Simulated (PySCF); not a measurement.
PBE against CAM-B3LYP for molecules with a metal or metalloid centre: dipole moment.

Values in D, from PySCF. Where two bases are given, the first is that of PBE. CAM-B3LYP is a level with its own limits.

```csv
system,basis,PBE,CAM-B3LYP,PBE − CAM-B3LYP
Ga(Me)(NHMe)2 singlet,def2-SVP,0.40,0.31,0.08
Al2(mu-H)2(Me)4 singlet,def2-SVP,0.00,0.00,0.00
In2(mu-Cl)2(Cl)4 singlet,def2-TZVP,0.00,0.00,0.00
Si(GeH3)(OMe)3 singlet,def2-SVP,0.26,0.47,-0.21
C[SiH2]C#C[Si](C)(C)C singlet,def2-SVP,0.80,0.69,0.11
Se(OH)(OSiH3) singlet,def2-TZVP,1.96,2.15,-0.20
Al(Cl)(F)(nPr) singlet,def2-TZVP,2.30,2.30,-0.01
N[SiH2]O[SiH2]O[Si](O)(O)O singlet,def2-SVP,1.16,1.20,-0.04
Al(OH)(SH)2 singlet,def2-TZVP,1.01,1.08,-0.07
Ge(H)(Cl)2(Me) singlet,def2-TZVP,2.64,2.76,-0.13
Si(F)(Me)2(SiH3) singlet,def2-TZVP,1.85,1.90,-0.04
Cl[SiH2]CC[SiH2]Cl singlet,def2-TZVP,0.00,0.00,0.00
Si(I)2(Me)2 singlet,def2-TZVP,2.26,2.35,-0.09
C[SiH2]C[Si](O)(O)O singlet,def2-SVP,1.75,1.80,-0.04
Be(Br)2 singlet,def2-TZVP,0.00,0.00,0.00
Zn(Me)(tBu) singlet,def2-SVP,0.11,0.12,-0.01
OB(O)c1ccc([SiH3])cc1 singlet,def2-SVP,1.88,2.26,-0.38
Ti(Cl)4 singlet,def2-TZVP,0.00,0.00,0.00
C[Si](O)(O)CB(O)O singlet,def2-SVP,4.92,5.32,-0.41
B(H)2(SiMe3) singlet,def2-TZVP,0.31,0.06,0.25
B(Vi)2(OMe) singlet,def2-TZVP,1.24,1.29,-0.05
Al2(mu-OMe)2(H)4 singlet,def2-TZVP,0.00,0.00,0.00
Se(Et)(SiH3) singlet,def2-TZVP,1.50,1.53,-0.02
Si(H)(OH)2(SiMe3) singlet,def2-SVP,1.31,1.25,0.06
```

The mean difference from CAM-B3LYP is -0.05 D (median -0.02) and the mean absolute one 0.09 D (median 0.05); PBE lies above in 4 and below in 20 of 24 cases. It is closest for Be(Br)2 singlet (0.00), In2(mu-Cl)2(Cl)4 singlet (0.00), Cl[SiH2]CC[SiH2]Cl singlet (0.00) and furthest off for C[Si](O)(O)CB(O)O singlet (-0.41), OB(O)c1ccc([SiH3])cc1 singlet (-0.38), B(H)2(SiMe3) singlet (0.25).
